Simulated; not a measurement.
The einsteinium ion Es2+, 97 electrons, occupied as [Hg] 5f11 6p5.75 7p0.25 (fractional occupations, a model configuration). All-electron calculation, Dirac Kohn-Sham, PBE, spin-unpolarised, spherical densities, finite nucleus; open shells fill j = l - 1/2 first; Fermi nuclear charge, rms radius 5.85 fm (estimated from 0.836 A^(1/3) + 0.57 fm). Program: a radial shooting solver on a logarithmic mesh with Libxc functionals.

X-ray form factor f0, the Fourier transform of the density (f0(0) = 97):

| sin(theta)/lambda (1/angstrom) | f0 (electrons) |
|---|---|
| 0.05 | 95.987 |
| 0.1 | 93.207 |
| 0.15 | 89.224 |
| 0.2 | 84.594 |
| 0.25 | 79.763 |
| 0.3 | 75.053 |
| 0.4 | 66.633 |
| 0.5 | 59.732 |
| 0.6 | 54.078 |
| 0.8 | 45.321 |
| 1 | 38.808 |
| 1.25 | 32.569 |
| 1.5 | 27.545 |
| 2 | 20.034 |

Time and hardware: the calculation behind this needed 0.18 s of wall time on one thread (processor not recorded).
